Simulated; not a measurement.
Nudged elastic band run: LiSn$_{4}$S$_{8}$

Input file:

```yaml
crystal:
  lattice:
    - [7.4, 0.0, 0.0]
    - [-3.7, 6.408588, 0.0]
    - [0.0, 0.0, 15.9]
  atoms:
    - { symbol: Sn, position: [0.0004411, 0.00095863, 0.14930731] }
    - { symbol: S, position: [0.33955356, 0.17051414, 0.24978943] }
    - { symbol: S, position: [0.16813448, 0.33634522, 0.05976173] }
    - { symbol: Sn, position: [0.00143402, 0.50145518, 0.15284016] }
    - { symbol: S, position: [0.33377666, 0.66763028, 0.24742329] }
    - { symbol: S, position: [0.16812878, 0.83326611, 0.05975665] }
    - { symbol: Sn, position: [0.49994536, -3.274e-05, 0.15282832] }
    - { symbol: S, position: [0.83088423, 0.17051426, 0.24978909] }
    - { symbol: S, position: [0.66710921, 0.33429511, 0.06065784] }
    - { symbol: Sn, position: [0.49994464, 0.50145512, 0.1528408] }
    - { symbol: S, position: [0.83088518, 0.66184658, 0.24979605] }
    - { symbol: S, position: [0.66506063, 0.83326588, 0.05975692] }
    - { symbol: Li, position: [0.66710536, 0.33428713, 0.32652183] }
magnetization:
  spin_polarized: true
basis:
  ecutwfc: 420.0
kpoints:
  mp_grid: { grid: [2, 2, 1] }
hamiltonian:
  xc: pbe
scf:
  occupations: { method: gaussian, width: 0.02 }
  lower_state_search: "off"
neb:
  images: 7
  f_tol: 0.05
  initial_path: linear
  max_iterations: 40
  final_atoms:
    - { symbol: Sn, position: [0.00474846, 0.00237423, 0.15537988] }
    - { symbol: S, position: [0.33333333, 0.16666667, 0.25193587] }
    - { symbol: S, position: [0.16691658, 0.33308342, 0.05861321] }
    - { symbol: Sn, position: [0.0, 0.5, 0.14303198] }
    - { symbol: S, position: [0.31933147, 0.65966573, 0.24835316] }
    - { symbol: S, position: [0.16691658, 0.83383316, 0.05861321] }
    - { symbol: Sn, position: [0.49762577, 0.00237423, 0.15537988] }
    - { symbol: S, position: [0.84033427, 0.18066853, 0.24835316] }
    - { symbol: S, position: [0.66616684, 0.33308342, 0.05861321] }
    - { symbol: Sn, position: [0.49762577, 0.49525154, 0.15537988] }
    - { symbol: S, position: [0.84033427, 0.65966573, 0.24835316] }
    - { symbol: S, position: [0.66666667, 0.83333333, 0.06498585] }
    - { symbol: Li, position: [1.0, 0.5, 0.32785027] }
  order_check: true
```

Launched with:

```bash
$ dft run input.yaml --threads 2 --pin off --max-ram 5120MiB --backend cpu --events-out ev --progress --plain --runs-dir out
```

Output, in part (warnings, iteration lines):

```
NEB end point (image 0): max|allowed force component| = 2.796e-2 eV/Å (the criterion of neb.relax_end_points is 1.000e-2)
NEB end point (image 8): max|allowed force component| = 1.547e-2 eV/Å (the criterion of neb.relax_end_points is 1.000e-2)
NEB iter   1: max|band force component| = 7.780e-1 eV/Å  barrier→ = 0.2749 eV  barrier← = 0.2708 eV  Δτ_max = 0.1201 Å  (121 SCF iters)
NEB iter   2: max|band force component| = 6.067e-1 eV/Å  barrier→ = 0.2818 eV  barrier← = 0.2778 eV  Δτ_max = 0.0867 Å  (65 SCF iters)
NEB iter   3: max|band force component| = 1.478e-1 eV/Å  barrier→ = 0.1743 eV  barrier← = 0.1702 eV  CI = image 4  Δτ_max = 0.0402 Å  (59 SCF iters)
NEB iter   4: max|band force component| = 1.476e-1 eV/Å  barrier→ = 0.1694 eV  barrier← = 0.1654 eV  CI = image 4  Δτ_max = 0.1988 Å  (47 SCF iters)
NEB iter   5: max|band force component| = 1.946e0 eV/Å  barrier→ = 0.9627 eV  barrier← = 0.9586 eV  CI = image 1  Δτ_max = 0.1008 Å  (48 SCF iters)
NEB iter   6: max|band force component| = 1.928e0 eV/Å  barrier→ = 0.7332 eV  barrier← = 0.7291 eV  CI = image 1  Δτ_max = 0.2000 Å  (51 SCF iters)
NEB iter   7: max|band force component| = 1.535e0 eV/Å  barrier→ = 0.3365 eV  barrier← = 0.3324 eV  CI = image 1  Δτ_max = 0.2000 Å  (49 SCF iters)
NEB iter   8: max|band force component| = 1.043e0 eV/Å  barrier→ = 0.3653 eV  barrier← = 0.3612 eV  CI = image 1  Δτ_max = 0.2000 Å  (52 SCF iters)
[... lines left out ...]
NEB iter  12: max|band force component| = 1.252e0 eV/Å  barrier→ = 0.1666 eV  barrier← = 0.1625 eV  CI = image 3  Δτ_max = 0.1967 Å  (50 SCF iters)
```

It converged. By the program's own check the climbing image is of a kind that is not told: the force calls were inconclusive, a negative curvature could not be distinguished from the path's own, the only one lies far off the path, or fixed occupations may fill a level only in part (lowest curvatures found: -0.60 and 0.87 eV/Å²). Limits of this set-up: coarse k mesh, slab without dipole correction, a typed lattice constant that wasn't relaxed here.

Final band (atoms are numbered from 1 in the order of the input):

```csv
image,path coordinate (Å),energy (eV),S2–Li13 (Å),Sn4–Li13 (Å),S5–Li13 (Å)
0,0.00,0.000,2.43,3.50,4.45
1,0.37,0.046,2.75,3.39,4.08
2,0.73,0.135,3.13,3.31,3.75
3,1.10,0.169,3.50,3.21,3.39
4,1.31,0.157,3.70,3.15,3.18
5,1.52,0.125,3.89,3.08,2.97
6,1.72,0.075,4.07,3.02,2.75
7,1.93,0.026,4.26,2.97,2.56
8,2.14,0.004,4.44,2.94,2.41
```

Time of the run: 7.8 min on 2 threads of Intel(R) Xeon(R) 6975P-C (Granite Rapids) (shared host), peak memory 2.9 GiB.
